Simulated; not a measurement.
Gas-phase electronic energies from the program, PBE0-D4/def2-TZVP geometries. CBS: MP2 limit from def2 TZ/QZ plus the TZ coupled-cluster correction, frozen cores. DFT in def2-TZVPP. B3LYP here is the variant with VWN-RPA as its local correlation; programs differ in this. def2 core potentials past Kr. For Sn outer-core shells are correlated without core-valence functions, which leaves a few kJ/mol of doubt a bond. One conformer a species, not always the lowest.

Consider the redistribution: `[CH3][SnH]([F])[BH]Cl` + `NC[SiH3]` → `[CH3][SnH]([F])[SiH3]` + `NCBCl`.

`[CH3][SnH]([F])[BH]Cl`:

```xyz
10

C     1.234    1.193    0.050
Sn   -0.178   -0.272    0.685
F    -1.461    0.751    1.719
B    -1.383   -1.269   -0.940
Cl   -0.565   -2.204   -2.153
H     1.703    1.640    0.926
H     0.723    1.968   -0.521
H     2.000    0.731   -0.574
H     0.496   -1.349    1.833
H    -2.568   -1.188   -1.027
```

`NC[SiH3]`:

Z-matrix (Å, degrees):
```
C
Si 1 1.883
N 1 1.458 2 110.1
H 1 1.102 2 109.4 3 -127.3
H 1 1.095 2 107.0 3 118.1
H 2 1.489 1 110.0 3 174.3
H 2 1.490 1 109.4 3 55.2
H 2 1.485 1 111.0 3 -64.6
H 3 1.012 1 111.3 2 178.1
H 3 1.012 1 110.9 2 -62.8
```

`[CH3][SnH]([F])[SiH3]`:

```xyz
11

C    -1.345   -0.289    1.445
Sn    0.404    0.514    0.528
F    -0.048    2.379    0.253
Si    0.969   -0.347   -1.823
H    -1.189   -1.336    1.707
H    -1.562    0.279    2.350
H    -2.187   -0.210    0.758
H     1.727    0.578    1.613
H     1.360   -1.780   -1.740
H    -0.224   -0.221   -2.698
H     2.096    0.434   -2.394
```

`NCBCl`:

Cartesian coordinates in Å:
```
N -0.547 0.504 1.125
C 0.486 0.180 0.170
B 0.143 -0.843 -0.941
Cl -1.502 -1.355 -1.241
H -1.454 0.568 0.682
H -0.364 1.376 1.601
H 0.872 1.043 -0.416
H 1.381 -0.196 0.687
H 0.985 -1.277 -1.667
```

```json
{"level": "LDA (SPW92)", "ΔE (kJ/mol)": "-74.8", "difference from CCSD(T)/CBS": "-16.8"}
{"level": "B97M-V", "ΔE (kJ/mol)": "-69.6", "difference from CCSD(T)/CBS": "-11.6"}
{"level": "PBE0-D4", "ΔE (kJ/mol)": "-67.2", "difference from CCSD(T)/CBS": "-9.2"}
{"level": "ωB97X-V", "ΔE (kJ/mol)": "-61.2", "difference from CCSD(T)/CBS": "-3.2"}
{"level": "ωB97M-V", "ΔE (kJ/mol)": "-61.2", "difference from CCSD(T)/CBS": "-3.2"}
{"level": "PBE-QIDH", "ΔE (kJ/mol)": "-63.3", "difference from CCSD(T)/CBS": "-5.3"}
{"level": "B3LYP", "ΔE (kJ/mol)": "-63.1", "difference from CCSD(T)/CBS": "-5.1"}
{"level": "r2SCANh", "ΔE (kJ/mol)": "-67.0", "difference from CCSD(T)/CBS": "-9.0"}
{"level": "r2SCAN0", "ΔE (kJ/mol)": "-67.1", "difference from CCSD(T)/CBS": "-9.1"}
{"level": "RPA@PBE/def2-TZVPP", "ΔE (kJ/mol)": "-48.9", "difference from CCSD(T)/CBS": "9.1"}
{"level": "HF/def2-TZVPP", "ΔE (kJ/mol)": "-59.3", "difference from CCSD(T)/CBS": "-1.3"}
{"level": "SCS-MP2/def2-TZVPP", "ΔE (kJ/mol)": "-53.9", "difference from CCSD(T)/CBS": "4.1"}
{"level": "CCSD/def2-TZVPP", "ΔE (kJ/mol)": "-56.5", "difference from CCSD(T)/CBS": "1.5"}
{"level": "CCSD(T)/def2-TZVPP", "ΔE (kJ/mol)": "-56.1", "difference from CCSD(T)/CBS": "1.9"}
{"level": "SCS-MP2/def2-QZVPP", "ΔE (kJ/mol)": "-55.0", "difference from CCSD(T)/CBS": "3.0"}
{"level": "MP2/CBS(def2)", "ΔE (kJ/mol)": "-58.7", "difference from CCSD(T)/CBS": "-0.7"}
{"level": "CCSD(T)/CBS", "ΔE (kJ/mol)": "-58.0", "difference from CCSD(T)/CBS": "0"}
```

(1) What do rigid-rotor, harmonic-oscillator terms from PBE0-D4/def2-TZVP frequencies (298.15 K, 1 bar) make of the CCSD(T)/CBS value? (Estimate.)

Largest T1 diagnostic among the species: 0.013.

## Answers

(1) The calculation gave: ΔZPE = -0.2 kJ/mol, ΔH = -58.3 kJ/mol, ΔS = -3 J/(mol·K), ΔG = -57.3 kJ/mol. Modes under 50 cm⁻¹ make the entropy rough.

Leaving LDA and LC-ωPBE aside and taking each functional with its dispersion term where it has one, the values, not all of them listed here, spread over 9.2 kJ/mol, from B97M-V to B2PLYP. LDA lies −7.8 kJ/mol from PBE without D4.

CCSD(T)/CBS has its own doubt, a few kJ/mol and more with outer-core shells, so smaller differences from it don't rank the levels.

Wall times of runs on species here (9 to 11 atoms): LC-wPBE/def2-TZVPP single point (4 runs), 2 to 3.1 s each; wB97X-V/def2-TZVPP single point (4 runs), 6.5 to 9.5 s each; B97M-V/def2-TZVPP single point (4 runs), 6.5 to 11 s each; MP2/def2-QZVPP single point (4 runs), 14 to 23 s each; PBE0-D4/def2-TZVP relaxation (4 runs), 18 to 58 s each; PBE0-D4/def2-TZVP vibrational analysis (4 runs), 81 s to 2.9 min each. They ran on 2 to 4 threads of various AMD EPYC and Arm Neoverse processors. The hosts were shared with other jobs. The program was a development build.
